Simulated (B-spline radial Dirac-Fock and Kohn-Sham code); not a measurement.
**No³⁺ 6p1/2: cross section and angular parameters**

System: the No³⁺ ion, configuration [Rn] 5f13; threshold 75.06 eV (orbital energy of the model). These are calculated numbers from a radial finite-basis atomic code; the model is Dirac-Hartree-Slater photoionisation with a Latter tail; cross sections with all multipoles, angular parameters from the dipole term and its interference with E2.

For linearly polarised light dσ/dΩ = σ/(4π) [1 + β P₂(cos θ) + (δ + γ cos²θ) sin θ cos φ], with θ from the polarisation vector and φ the angle between the beam and the projection of the electron momentum on the plane normal to the polarisation.

```csv
hν (eV),σ (kb),β,γ,δ
85.1,1190,1.927,0.094,-0.003
95.6,814,1.892,0.177,-0.005
116,472,1.786,0.271,-0.006
150,220,1.567,0.345,-0.004
195,99.7,1.252,0.346,0.004
247,50.5,0.924,0.277,0.016
251,48.3,0.902,0.270,0.017
289,?,?,?,?
295,31.2,0.663,0.198,0.027
361,18.3,0.354,0.102,0.041
387,15.4,0.254,0.071,0.045
401,14.1,0.208,0.058,0.047
416,12.9,0.163,0.046,0.049
758,4.05,0.198,0.304,0.035
1000,2.83,0.568,0.577,0.012
1160,2.39,0.776,0.692,0.000
1180,2.34,0.799,0.702,-0.001
1253.6,2.19,0.879,0.736,-0.006
1486.9,1.82,1.084,0.791,-0.015
2460,1.02,1.491,0.650,-0.026
3270,0.707,1.615,0.448,-0.025
3330,0.690,1.621,0.434,-0.025
3840,0.570,1.661,0.327,-0.024
4000,0.540,1.670,0.298,-0.023
5770,0.317,1.719,0.081,-0.020
7660,0.201,1.725,0.016,-0.018
8020,0.187,1.724,0.016,-0.018
9251.7,0.146,1.718,0.040,-0.017
12000,0.0920,1.696,0.168,-0.015
```

Question: Give the values at 289 eV.

Answer: σ = 32.9 kb, β = 0.694, γ = 0.208, δ = 0.026.
